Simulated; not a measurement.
Cost and result for the atomization energy of CH₆BClOSi, SMILES `C[SiH2]B(O)Cl` (11 atoms, 10 bonds).

| atom | x (Å) | y (Å) | z (Å) |
| --- | --- | --- | --- |
| C1 | -1.5491 | -0.3197 | 0.7506 |
| Si2 | 0.1543 | -0.7149 | 0.0804 |
| B3 | 1.1679 | 0.9623 | -0.4457 |
| O4 | 1.8951 | 1.1264 | -1.5677 |
| Cl5 | 1.1236 | 2.3509 | 0.6490 |
| H6 | -2.0619 | -1.2264 | 1.0778 |
| H7 | -2.1642 | 0.1665 | -0.0097 |
| H8 | -1.4675 | 0.3579 | 1.6032 |
| H9 | 0.0570 | -1.6205 | -1.1063 |
| H10 | 0.9598 | -1.4363 | 1.1081 |
| H11 | 1.8850 | 0.3538 | -2.1396 |

Total charge 0; spin multiplicity 1. The structure was optimised at the PBE0-D4/def2-TZVP level. It is one conformer, not always the lowest. Program: an electronic-structure code. All runs use 4 threads of an Arm Neoverse V2 on a shared host. Times are those of one run each, without the atoms' runs, and a repeat can differ threefold. Electronic energies, without spin–orbit coupling; frozen cores. CCSD(T)/CBS adds CCSD(T) − MP2 in def2-TZVPP to the MP2 limit, and its time is that of the two runs behind it. T1 = 0.013. B3LYP takes the VWN-RPA correlation (the form of Gaussian; ORCA's B3LYP/G).

CCSD(T)/CBS is a level of theory with its own doubt, some kJ/mol a heavy atom from the limit and from the frozen cores, so smaller differences don't rank the functionals.

```
                             level  functions  wall time  atomization (kJ/mol)  difference from CCSD(T)/CBS  per bond
   PBE-D4/def2-TZVPP (with forces)        261      2.1 s                4078.7                         60.0       6.0
                PBE0-D4/def2-TZVPP        261      2.5 s                4025.5                          6.8       0.7
 B3LYP-D4/def2-TZVPP (with forces)        261      3.9 s                4015.0                         -3.7      -0.4
r2SCAN-D4/def2-TZVPP (with forces)        261        4 s                4046.9                         28.2       2.8
                 B2PLYP/def2-TZVPP        261      4.4 s                3976.2                        -42.5      -4.3
                ωB97X-V/def2-TZVPP        261      6.5 s                4035.8                         17.1       1.7
  ωB97M-V/def2-TZVPP (with forces)        261      9.5 s                4038.7                         20.0       2.0
                    MP2/def2-QZVPP        491       16 s                4043.4                         24.7       2.5
                CCSD(T)/def2-TZVPP        261      120 s                3921.0                        -97.7      -9.8
                 CCSD(T)/CBS(def2)          –    2.2 min                4018.7                          0.0       0.0
```

The D4 term adds +37.9 kJ/mol with B3LYP and +20.0 kJ/mol with PBE0; it sums over pairs of atoms, weighted by their polarisabilities, and B3LYP, whose exchange is more repulsive, gets the larger term. In def2-TZVPP, CCSD(T) changes the Hartree–Fock value by +888.8 kJ/mol (the triples alone add +54.2 kJ/mol) and MP2 changes it by +953.6 kJ/mol; breaking electron pairs costs correlation energy, which Hartree–Fock lacks. From PBE to PBE0 (25 % exact exchange), in def2-TZVPP and without D4, the atomization energy moves by −49.8 kJ/mol: exact exchange takes away binding that semilocal exchange gives to molecules.
